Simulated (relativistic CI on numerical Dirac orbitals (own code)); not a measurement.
Method of calculation: Dirac-Coulomb-Breit CI, orbitals from a KLI potential per configuration, QED by a radiative potential, unscaled Slater integrals (own radial code, finite nucleus).

Configuration list (outside the closed core [Ne]): 3s²3p⁶3d⁵, 3s²3p⁵3d⁶, 3s²3p⁴3d⁷, 3s3p⁶3d⁶, 3p⁶3d⁷, 3s3p⁵3d⁷, 3s²3p⁶3d⁴4s, 3s²3p⁶3d⁴4p, 3s²3p⁴3d⁶4s, 3s²3p⁶3d⁴4d, 3s²3p⁵3d⁵4s, 3s²3p⁶3d⁴4f, 3s²3p⁴3d⁶4p, 3s²3p⁶3d³4s², 3s²3p⁵3d⁵4p, 3s3p⁵3d⁶4s, 3s²3p⁶3d³4s4p, 3s3p⁵3d⁶4p, 3s²3p⁶3d⁴5s, 3s²3p⁵3d⁴4s², 3p⁶3d⁶4s, 3p⁶3d⁵4s². Levels of other configurations are missing.

At this charge energies of transitions that change n are usually good to better than 1 %, and those within a shell (Δn = 0) to a few per cent.

Outline of the computed level scheme of Sg LXXXIV. Lowest level of each configuration: 3s²3p⁶3d⁵ ²D5/2 at 0.00 eV; 3s²3p⁵3d⁶ ⁴G°11/2 at 880.46 eV.

Some strong electric-dipole decays among the lowest 45 levels: 3s²3p⁵3d⁶ ²D°5/2 → 3s²3p⁶3d⁵ ²D5/2 (9.7e+12 s⁻¹); 3s²3p⁵3d⁶ ²P°3/2 → 3s²3p⁶3d⁵ ²D5/2 (8.2e+12 s⁻¹); 3s²3p⁵3d⁶ ⁴D°7/2 → 3s²3p⁶3d⁵ ²D5/2 (2.8e+12 s⁻¹); 3s²3p⁵3d⁶ ⁴D°7/2 → 3s²3p⁶3d⁵ ²D5/2 (8.5e+11 s⁻¹); 3s²3p⁵3d⁶ ²P°3/2 → 3s²3p⁶3d⁵ ²D5/2 (1.5e+11 s⁻¹); 3s²3p⁵3d⁶ ²P°1/2 → 3s²3p⁶3d⁵ ⁴D3/2 (5.0e+10 s⁻¹); 3s²3p⁵3d⁶ ²D°5/2 → 3s²3p⁶3d⁵ ⁴G7/2 (4.5e+10 s⁻¹); 3s²3p⁵3d⁶ ⁴G°11/2 → 3s²3p⁶3d⁵ ²H11/2 (4.1e+10 s⁻¹).

LS names give the leading component of a level, which can be under half, so a name can repeat, a term be missing and a line seem to break the LS rules.

The run behind this took 16 s (wall time) on one thread (processor not recorded).
